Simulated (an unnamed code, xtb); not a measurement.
Breaking the Ga1–H2 bond in FGaH4O (SMILES O.[F][GaH2]) (multiplicity 1 held, fragments rigid). Energies count from the point at 1.557 Å.
Geometry at that point (charge 0, multiplicity 1):
```xyz
7

Ga     0.355    -0.419    -0.046
H      0.628    -1.193     1.278
H      1.267    -0.187    -1.296
F     -1.414    -0.283    -0.433
O      0.038     1.628     0.612
H     -0.908     1.600     0.386
H      0.442     2.302     0.050
```

Restricted levels (R-, RO-) in cc, def2 and unpolarised 6-31G sets keep to the state of the molecule at rest. Unrestricted levels (U-) break spin symmetry where that is lower. Active spaces are followed from a long bond inwards. Curves can end on different states.

Frozen-core correlation. Filled d and f shells under p-block atoms count as core.

Programs: unnamed code (Gaussian basis) for Hartree–Fock, density functionals and correlated methods; xtb for the GFN methods. Each number belongs to the level named beside it. The GFN methods have no spin term and hold the electronic entropy of 300 K.

Energies in kJ/mol.

```
R (Å)  GFN2-xTB  R-CCSD/cc-pVDZ  U-CCSD/cc-pVDZ  CASSCF(2,2)/cc-pVDZ  FIC-MRCISD+Q on CASSCF(2,2)/cc-pVDZ
-----  --------  --------------  --------------  -------------------  -----------------------------------
1.246        92             123             123                  128                                  123
1.402        11              26              26                   29                                   26
1.557         0               0               0                    0                                    0
1.713        14              11              11                    8                                   11
1.869        38              42              42                   35                                  [?]
2.103        80             103             103                   90                                  102
2.336       125             165             166                  146                                  163
2.726       197             254             258                  225                                  [?]
3.115       259             314             316                  276                                  302
3.582       316             354             343                  306                                  335
4.205       361             376             350                  319                                  [?]
4.984       383             383             351                  322                                  353
```

### Question
Some entries are withheld; supply them.

### Answer

- 4.205, FIC-MRCISD+Q on CASSCF(2,2)/cc-pVDZ: 349
- 1.869, FIC-MRCISD+Q on CASSCF(2,2)/cc-pVDZ: 42
- 2.726, FIC-MRCISD+Q on CASSCF(2,2)/cc-pVDZ: 248

Doubts at one or more of the structures used: a restricted determinant that unrestricted orbitals would lower (R-CCSD/cc-pVDZ); other coupled-cluster roots lie near (R-CCSD/cc-pVDZ); T1 above 0.05 (R-CCSD/cc-pVDZ, U-CCSD/cc-pVDZ); a spin-contaminated determinant (U-CCSD/cc-pVDZ).

The unnamed code is a first-principles code.
